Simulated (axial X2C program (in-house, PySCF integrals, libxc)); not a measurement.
**Levels of DsH by electron attachment to DsH⁺ (EOM-EA-CCSD)**

Calculated with an axial X2C code built on PySCF integrals: two-component X2C with atomic mean-field Coulomb and Gaunt terms, Gaussian nuclei, basis Ds dyall-acv3z, H dyall-av3z with contracted cores.

R = 1.489 Å (0.960 times 1.551 Å, the PBE0 minimum at charge 0 for the lowest determinant).

Levels of DsH obtained by attaching an electron to DsH⁺:

| Ω | binding energy (eV) | above lowest (cm⁻¹) | attached spinor | one-particle weight |
| --- | --- | --- | --- | --- |
| 5/2 | 9.447 | 0 | 98% Ds dδ | 0.93 |
| 1/2 | 7.335 | 17035 | 40% Ds pσ, 25% Ds pπ, 12% Ds dσ | 0.96 |
| 1/2 | 5.165 | 34539 | 53% Ds pπ, 21% Ds pσ, 11% H pπ | 0.89 |

This point took 22 s on 1 thread of Intel(R) Xeon(R) Processor @ 2.30GHz (shared host).

Reference electrons by ω block (each with its −ω partner): 1/2: 29, 3/2: 17, 5/2: 7, 7/2: 2. 10 electrons of DsH⁺ correlated (inner shells frozen), 92 natural virtual spinors (a truncated set); levels can be off by some tenths of an eV. Roots sought by Ω: (1/2: 5, 3/2: 4, 5/2: 2, 7/2: 1); rows need 60 % one-particle weight and stop where some Ω has no more roots. Missing are any skipped roots, higher Ω and states of a further excitation; these come out far too high here and may in truth be low or lowest. T1 of the reference 0.019 (Lee–Taylor). The reference was not checked to be the lowest state of its species. Number of frozen shells: Ds 6 s, 5 p, 3 d, 2 f; H none.
